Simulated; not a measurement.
Reactions of BFH₅NSi (`BN[SiH2]F`).

Computed with an electronic-structure code on PBE0-D4/def2-TZVP structures; ΔE is electronic, products minus reactants. CCSD(T)/CBS adds triple-zeta CCSD(T) − MP2 to the extrapolated MP2 energy (def2 sets, frozen cores). For Se outer-core shells are correlated without core-valence functions, which leaves a few kJ/mol of doubt a bond. Scalar relativity is left out up to krypton. One conformer a species, not always the lowest.

(1) Order these by ΔE at CCSD(T)/CBS, lowest first. (An estimate is asked.)
A. `BN[SiH2]F` + `N[SiH2]S[SiH3]` → `N[SiH2]S[SiH2]F` + `BN[SiH3]`
B. `BN[SiH2]F` + `F[SiH2][SeH]` → `B[Se][SiH2]F` + `N[SiH2]F`
C. `BN[SiH2]F` + `CCCO` → `BN[SiH2]CO` + `CCF`
D. `BN[SiH2]F` + `C[SiH](O)[SiH3]` → `BN[SiH2][SiH3]` + `C[SiH](O)F`
E. `BN[SiH2]F` + `CNCN` → `BN(C)CN` + `N[SiH2]F`

Largest T1 diagnostic: 0.013, for `BN[SiH2][SiH3]`.

## Answers

(1) E (-25.7 kJ/mol), D (-15.1 kJ/mol), A (+8.6 kJ/mol), B (+44.6 kJ/mol), C (+216.9 kJ/mol).

Wall times of runs on species here: PBE0-D4/def2-TZVP vibrational analysis (10 runs), 30 s to 2.9 min each. They ran on 2 to 4 threads of Arm Neoverse V1 or Arm Neoverse V2 (where recorded). Some shared hosts; development build.
